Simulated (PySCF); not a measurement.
Geometry:
```tsv
atom	x (Å)	y (Å)	z (Å)
N1	3.593	-0.645	-0.646
C2	2.658	-0.250	-0.121
C3	1.463	0.247	0.511
C4	0.828	1.386	-0.319
C5	-0.423	0.733	-0.912
N6	-0.832	-0.195	0.111
Si7	-2.415	-0.817	0.323
C8	0.367	-0.850	0.564
H9	1.724	0.591	1.516
H10	1.504	1.763	-1.085
H11	0.546	2.209	0.336
H12	-0.165	0.211	-1.846
H13	-1.218	1.448	-1.121
H14	-2.792	-1.897	-0.604
H15	-2.430	-1.329	1.693
H16	-3.295	0.332	0.117
H17	0.225	-1.248	1.569
H18	0.651	-1.683	-0.098
```

Geometry: GFN2-xTB; GIAO shifts from PySCF, gas phase, non-relativistic, averaged over equivalent atoms.

At PBE0/pcSseg-1 (193 basis functions, 36 s wall time on 1 thread of an Arm Neoverse V2, shared host):
| atoms | δ (ppm) |
| --- | --- |
| N1 | 298.2 |
| N6 | 41.1 |
| C2 | 127.7 |
| C8 | 58.4 |
| C5 | 52.8 |
| C4 | 37.7 |
| C3 | 26.8 |
| Si7 | -57.2 |
| H14/H15/H16 | 4.66 |
| H17 | 3.63 |
| H13 | 3.21 |
| H18 | 3.09 |
| H12 | 2.96 |
| H9 | 2.81 |
| H11 | 2.09 |
| H10 | 2.00 |

δ = σ(ref) − σ, references computed at the same level: NH3 for ¹⁵N (267.73 ppm); TMS for ¹³C (186.93 ppm) and ²⁹Si (349.16 ppm) and ¹H (31.72 ppm).

**Question.** Estimate the result of repeating the calculation with PBE0/6-31++G**.

**Answer.** 
```tsv
atoms	δ at PBE0/6-31++G**	change
N1	258.6	-39.6
N6	39.7	-1.4
C2	116.0	-11.7
C8	55.9	-2.5
C5	50.9	-1.9
C4	36.3	-1.4
C3	26.8	+0.0
Si7	-33.5	+23.7
H14/H15/H16	4.80	+0.14
H17	3.71	+0.08
H13	3.29	+0.08
H18	3.28	+0.19
H12	3.17	+0.21
H9	2.88	+0.07
H11	2.08	-0.01
H10	2.09	+0.09
```

References, each an isolated molecule treated in the same way: ¹⁵N (272.83 ppm) vs NH3; ¹³C (198.46 ppm) and ²⁹Si (407.86 ppm) and ¹H (31.85 ppm) vs TMS.

The largest change is at N1 (nitrile nitrogen). Cost: 208 basis functions, 44 s wall time on 1 thread of an Arm Neoverse V2, shared host. The order of the carbon signals is the same at both levels.

Experimental scales use liquid or dissolved standards, which lie at an offset from isolated NH3 (liquid NH3: subtract about 20 ppm). Unscaled 15N shifts of sp2 nitrogen come out 20 to 40 ppm too high even then.
